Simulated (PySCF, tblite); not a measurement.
Structures optimised with GFN2-xTB, isolated species. One conformer each, none proved a minimum here. Atom numbers follow the mapped SMILES.

Question: Rank these C–O bonds from shortest to longest.
A. O3–C4 in `[CH3:1][CH2:2][O:3][CH:4]1[CH2:5][SiH2:6][SiH2:7][CH2:8]1` with C1–C2–O3–C4 -178°, C2–O3–C4–C5 -75°, O3–C4–C5–Si6 -52°, C4–C5–Si6–Si7 -30°, C5–Si6–Si7–C8 -1°, Si6–Si7–C8–C4 31°
B. C2–O3 in `[CH3:1][CH2:2][O:3][Si@H:4]([CH3:5])/[CH:6]=[CH:7]\[SiH3:8]` with C1–C2–O3–Si4 -167°, C2–O3–Si4–C5 176°, O3–Si4–C6–C7 37°
C. C7–O8 in `[CH3:1][CH2:2][C@@:3]1([CH3:4])[CH2:5][C@H:6]1[C:7](=[O:8])[F:9]` with C1–C2–C3–C4 64°, C5–C6–C7–O8 21°
D. C5–O7 in `[CH2:1]=[C:2]1[CH:3]=[C:4]1[C:5]([CH3:6])=[O:7]` with C3–C4–C5–C6 174°

Answer: C (1.184 Å), D (1.211 Å), B (1.400 Å), A (1.423 Å).

- 1.184 Å: drawn double, acyl halide carbon to carbonyl oxygen
- 1.211 Å: drawn double, ketone carbonyl carbon to ketone oxygen
- 1.400 Å: drawn single, sp3 carbon bound to oxygen to silyl ether oxygen
- 1.423 Å: drawn single, ether oxygen to sp3 carbon bound to oxygen

Question: Rank these C–F bonds from shortest to longest.
A. C7–F9 in `[CH3:1][CH2:2][C@@:3]1([CH3:4])[CH2:5][C@H:6]1[C:7](=[O:8])[F:9]` with C1–C2–C3–C4 64°, C5–C6–C7–O8 21°
B. F1–C2 in `[F:1][c:2]1[cH:3][cH:4][c:5]([Cl:6])[cH:7][cH:8]1`
C. C7–F8 in `[CH3:1][C:2]#[C:3][C@@:4]([CH3:5])([SiH3:6])[C@@H:7]([F:8])[SiH3:9]` with C3–C4–C7–F8 -85°
D. C6–F7 in `[C-:1]#[N+:2][c:3]1[c:4]([F:5])[c:6]([F:7])[c:8]([F:9])[c:10]([F:11])[c:12]1[F:13]`

Answer: D (1.330 Å), B (1.347 Å), A (1.377 Å), C (1.401 Å).

- 1.330 Å: drawn single, aromatic C–F carbon to aryl fluorine
- 1.347 Å: drawn single, aryl fluorine to aromatic C–F carbon
- 1.377 Å: drawn single, acyl halide carbon to acyl fluorine
- 1.401 Å: drawn single, sp3 C–F carbon to alkyl fluorine

These are computed values.
